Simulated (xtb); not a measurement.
xtb input (GFN2-xTB):

```bash
xtb mol.xyz --gfn 2 --sp --chrg 0 --uhf 1
```
mol.xyz:
```
17

C      2.49855111    -0.12665571     0.02270196
C      1.09907572    -0.61661306    -0.18179739
C     -0.02930026     0.09412006    -0.21202849
C     -0.11505672     1.58420282    -0.04351778
C     -1.36187686    -0.59296469    -0.41934501
C     -2.25086440    -0.54685512     0.77485100
H      2.95123112    -0.60243532     0.89790403
H      3.12882261    -0.38650374    -0.83320204
H      2.55740708     0.95117868     0.16305033
H      1.00987147    -1.69119266    -0.32256351
H     -0.54652198     2.04330539    -0.93881761
H      0.84956343     2.05075980     0.14161827
H     -0.78144689     1.83669425     0.78571866
H     -1.87958988    -0.14127663    -1.27444090
H     -1.17559302    -1.63911734    -0.70621401
H     -1.82964842    -0.62678506     1.76827668
H     -3.32726711    -0.56603313     0.67348442
```

Output:

```
           -------------------------------------------------
          |                Calculation Setup                |
           -------------------------------------------------

           -------------------------------------------------
          |                 G F N 2 - x T B                 |
           -------------------------------------------------

        Reference                      10.1021/acs.jctc.8b01176
      * Hamiltonian:
        H0-scaling (s, p, d)           1.850000    2.230000    2.230000
        zeta-weighting                 0.500000
      * Dispersion:
        s8                             2.700000
        a1                             0.520000
        a2                             5.000000
        s9                             5.000000
      * Repulsion:
        kExp                           1.500000    1.000000
        rExp                           1.000000
      * Coulomb:
        alpha                          2.000000
        third order                    shell-resolved
        anisotropic                    true
        a3                             3.000000
        a5                             4.000000
        cn-shift                       1.200000
        cn-exp                         4.000000
        max-rad                        5.000000

          ...................................................
          :                      SETUP                      :
          :.................................................:
          :  # basis functions                  35          :
          :  # atomic orbitals                  35          :
          :  # shells                           23          :
          :  # electrons                        35          :
          :  max. iterations                   250          :
          :  Hamiltonian                  GFN2-xTB          :
          :  restarted?                      false          :
          :  GBSA solvation                  false          :
          :  PC potential                    false          :
          :  electronic temp.          300.0000000     K    :
          :  accuracy                    1.0000000          :
          :  -> integral cutoff          0.2500000E+02      :
          :  -> integral neglect         0.1000000E-07      :
          :  -> SCF convergence          0.1000000E-05 Eh   :
          :  -> wf. convergence          0.1000000E-03 e    :
          :  Broyden damping             0.4000000          :
          :  net charge                          0          :
          :  unpaired electrons                  1          :
          ...................................................

 iter      E             dE          RMSdq      gap      omega  full diag
   1    -18.6114705 -0.186115E+02  0.340E+00    3.31       0.0  T
   2    -18.6388375 -0.273671E-01  0.196E+00    3.18       1.0  T
   3    -18.6365784  0.225913E-02  0.836E-01    3.11       1.0  T
   4    -18.6376461 -0.106773E-02  0.504E-01    3.15       1.0  T
   5    -18.6405593 -0.291318E-02  0.618E-02    3.13       1.0  T
   6    -18.6405615 -0.215918E-05  0.307E-02    3.12       1.0  T
   7    -18.6405623 -0.824833E-06  0.320E-03    3.12       7.6  T
   8    -18.6405623 -0.401657E-07  0.133E-03    3.12      18.3  T
   9    -18.6405623 -0.154143E-08  0.282E-04    3.12      86.1  T
  10    -18.6405623 -0.180631E-09  0.113E-04    3.12     214.3  T

   *** convergence criteria satisfied after 10 iterations ***

         #    Occupation            Energy/Eh            Energy/eV
      -------------------------------------------------------------
         1        2.0000           -0.6233888             -16.9633
       ...           ...                  ...                  ...
        12        2.0000           -0.4593368             -12.4992
        13        2.0000           -0.4550802             -12.3834
        14        2.0000           -0.4491105             -12.2209
        15        2.0000           -0.4295212             -11.6879
        16        2.0000           -0.4193022             -11.4098
        17        2.0000           -0.3748779             -10.2009
        18        1.0000           -0.3032497              -8.2518 (HOMO)
        19                         -0.1884335              -5.1275 (LUMO)
        20                          0.0771369               2.0990
        21                          0.1006409               2.7386
        22                          0.1233239               3.3558
        23                          0.1304619               3.5500
       ...                                ...                  ...
        35                          0.6435576              17.5121
      -------------------------------------------------------------
                  HL-Gap            0.1148162 Eh            3.1243 eV
             Fermi-level           -0.2924527 Eh           -7.9580 eV

 SCC (total)                   0 d,  0 h,  0 min,  0.007 sec
 SCC setup                      ...        0 min,  0.000 sec (  1.211%)
 Dispersion                     ...        0 min,  0.000 sec (  1.217%)
 classical contributions        ...        0 min,  0.000 sec (  0.350%)
 integral evaluation            ...        0 min,  0.001 sec ( 15.699%)
 iterations                     ...        0 min,  0.003 sec ( 46.401%)
 molecular gradient             ...        0 min,  0.002 sec ( 32.983%)
 printout                       ...        0 min,  0.000 sec (  1.930%)

         :::::::::::::::::::::::::::::::::::::::::::::::::::::
         ::                     SUMMARY                     ::
         :::::::::::::::::::::::::::::::::::::::::::::::::::::
         :: total energy             -18.342534144909 Eh    ::
         :: gradient norm              0.017419874923 Eh/a0 ::
         :: HOMO-LUMO gap              3.124306955669 eV    ::
         ::.................................................::
         :: SCC energy               -18.640532582304 Eh    ::
         :: -> isotropic ES            0.004179157714 Eh    ::
         :: -> anisotropic ES          0.006034947813 Eh    ::
         :: -> anisotropic XC          0.013702011086 Eh    ::
         :: -> dispersion             -0.009824109106 Eh    ::
         :: repulsion energy           0.297998437394 Eh    ::
         :: add. restraining           0.000000000000 Eh    ::
         :: total charge              -0.000000000000 e     ::
         :::::::::::::::::::::::::::::::::::::::::::::::::::::

           -------------------------------------------------
          |                Property Printout                |
           -------------------------------------------------

    * Orbital Energies and Occupations

         #    Occupation            Energy/Eh            Energy/eV
      -------------------------------------------------------------
         1        2.0000           -0.6233888             -16.9633
       ...           ...                  ...                  ...
         6        2.0000           -0.5265775             -14.3289
         7        2.0000           -0.5067957             -13.7906
         8        2.0000           -0.4981279             -13.5547
         9        2.0000           -0.4865409             -13.2395
        10        2.0000           -0.4741131             -12.9013
        11        2.0000           -0.4664945             -12.6940
        12        2.0000           -0.4593368             -12.4992
        13        2.0000           -0.4550802             -12.3834
        14        2.0000           -0.4491105             -12.2209
        15        2.0000           -0.4295212             -11.6879
        16        2.0000           -0.4193022             -11.4098
        17        2.0000           -0.3748779             -10.2009
        18        1.0000           -0.3032497              -8.2518 (HOMO)
        19                         -0.1884335              -5.1275 (LUMO)
        20                          0.0771369               2.0990
        21                          0.1006409               2.7386
        22                          0.1233239               3.3558
        23                          0.1304619               3.5500
        24                          0.1580313               4.3003
        25                          0.1842011               5.0124
        26                          0.1931433               5.2557
        27                          0.2117638               5.7624
        28                          0.2191625               5.9637
        29                          0.2237311               6.0880
       ...                                ...                  ...
        35                          0.6435576              17.5121
      -------------------------------------------------------------
                  HL-Gap            0.1148162 Eh            3.1243 eV
             Fermi-level           -0.2924527 Eh           -7.9580 eV

     #   Z          covCN         q      C6AA      α(0)
     1   6 C        3.752    -0.098    22.425     6.753
     2   6 C        2.892    -0.053    29.306     8.876
     3   6 C        2.938     0.003    27.965     8.673
     4   6 C        3.755    -0.104    22.538     6.769
     5   6 C        3.808    -0.051    21.475     6.597
     6   6 C        2.832    -0.108    30.731     9.084
     7   1 H        0.924     0.039     2.467     2.456
     8   1 H        0.924     0.038     2.480     2.463
     9   1 H        0.925     0.036     2.509     2.477
    10   1 H        0.925     0.022     2.701     2.570
    11   1 H        0.924     0.039     2.469     2.457
    12   1 H        0.925     0.039     2.463     2.454
    13   1 H        0.924     0.044     2.392     2.419
    14   1 H        0.924     0.045     2.384     2.415
    15   1 H        0.923     0.052     2.300     2.372
    16   1 H        0.925     0.030     2.590     2.517
    17   1 H        0.925     0.028     2.612     2.527

 Mol. C6AA /au·bohr⁶  :       2269.847083
 Mol. C8AA /au·bohr⁸  :      49852.864725
 Mol. α(0) /au        :         73.878224

Wiberg/Mayer (AO) data.
largest (>0.10) Wiberg bond orders for each atom

 ---------------------------------------------------------------------------
     #   Z sym  total        # sym  WBO       # sym  WBO       # sym  WBO
 ---------------------------------------------------------------------------
     1   6 C    3.997 --     2 C    1.037     9 H    0.979     8 H    0.972
                             7 H    0.972
     2   6 C    3.988 --     3 C    1.883     1 C    1.037    10 H    0.964
     3   6 C    3.986 --     2 C    1.883     4 C    1.025     5 C    0.992
     4   6 C    3.997 --     3 C    1.025    12 H    0.979    11 H    0.972
                            13 H    0.971
     5   6 C    3.998 --     6 C    1.090     3 C    0.992    14 H    0.954
                            15 H    0.919
     6   6 C    3.180 --     5 C    1.090    16 H    0.986    17 H    0.985
     7   1 H    0.998 --     1 C    0.972
     8   1 H    0.998 --     1 C    0.972
     9   1 H    0.999 --     1 C    0.979
    10   1 H    1.000 --     2 C    0.964
    11   1 H    0.999 --     4 C    0.972
    12   1 H    0.998 --     4 C    0.979
    13   1 H    0.998 --     4 C    0.971
    14   1 H    0.998 --     5 C    0.954
    15   1 H    0.994 --     5 C    0.919
    16   1 H    0.999 --     6 C    0.986
    17   1 H    0.999 --     6 C    0.985
 ---------------------------------------------------------------------------

Topologies differ in total number of bonds
Writing topology from bond orders to xtbtopo.mol

molecular dipole:
                 x           y           z       tot (Debye)
 q only:        0.099       0.081      -0.128
   full:        0.097       0.058      -0.138       0.454
molecular quadrupole (traceless):
                xx          xy          yy          xz          yz          zz
Note: The following floating-point exceptions are signalling: IEEE_UNDERFLOW_FLAG IEEE_DENORMAL
normal termination of xtb
 q only:        0.063       0.028       0.414       0.883       0.371      -0.476
  q+dip:        0.990      -0.555       0.236       1.374       0.388      -1.225
   full:        0.424      -0.144       0.386       1.202       0.334      -0.810

           -------------------------------------------------
          | TOTAL ENERGY              -18.342534144909 Eh   |
          | GRADIENT NORM               0.017419874923 Eh/α |
          | HOMO-LUMO GAP               3.124306955669 eV   |
           -------------------------------------------------

------------------------------------------------------------------------
------------------------------------------------------------------------
 total:
 SCF:
```
